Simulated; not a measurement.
Problem. Bk3+, configuration [Rn] 5f8 (the NIST ground configuration). Calculated with a radial shooting solver on a logarithmic mesh with Libxc functionals: Dirac Kohn-Sham, Slater X-alpha with alpha = 1.012, spin-unpolarised, spherical densities, point nucleus; open shells are shared between the two j in proportion to 2j + 1.

Spin-orbit splittings of the eigenvalues, e(l+1/2) - e(l-1/2), with zeta = 2 splitting/(2l+1) and mean radii in bohr:

shell  occ.  splitting (eV)  zeta (eV)  <r> j=l-1/2  <r> j=l+1/2
2p        6            5051       3367      0.04160      0.05255
3p        6            1184      789.3       0.1264       0.1460
3d       10               ?          ?       0.1254       0.1311
4p        6           318.8      212.6       0.2889       0.3265
4d       10           57.83      23.13       0.3205       0.3314
4f       14           15.92      4.549       0.3149       0.3202
5p        6           81.09      54.06       0.6150       0.6943
5d       10           12.22      4.890       0.7612       0.7882
5f        8           1.776     0.5075        1.084        1.110
6p        6           14.10      9.400        1.418        1.635

Estimate the 3d splitting.

Solution. 233.3 eV (zeta = 93.34 eV).

Timing: the calculation behind this took 0.16 s (wall time) on one thread (processor not recorded).
